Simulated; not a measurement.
Results of a calculation; reference values are marked as such.
K I, configuration [Ar] 4s1. Level of theory: non-relativistic Kohn-Sham, LDA (Slater exchange, Perdew-Wang correlation), spin-unpolarised, spherical densities, point nucleus (a radial shooting solver on a logarithmic mesh with Libxc functionals).

Unscreened Slater integrals over Kohn-Sham orbitals (eV).

| integral | value |
|---|---|
| F0(4s,4s) | 4.9973 |
| F0(4s,3p) | 6.5101 |
| G1(4s,3p) | 0.36004 |
| F0(4s,3s) | 6.5604 |
| G0(4s,3s) | 0.22887 |
| F0(4s,2p) | 6.8844 |
| G1(4s,2p) | 0.10437 |
| F0(3p,3p) | 17.158 |
| F2(3p,3p) | 8.5133 |
| F0(3p,3s) | 18.113 |
| G1(3p,3s) | 11.926 |
| F0(3p,2p) | 23.607 |
| F2(3p,2p) | 4.1530 |
| G0(3p,2p) | 1.6327 |
| G2(3p,2p) | 1.6602 |
| F0(3s,3s) | 19.229 |
| F0(3s,2p) | 25.714 |
| G1(3s,2p) | 1.9727 |
| F0(2p,2p) | 70.803 |
| F2(2p,2p) | 33.012 |

Run time: the run behind this took 2.7 s on one thread (processor not recorded).
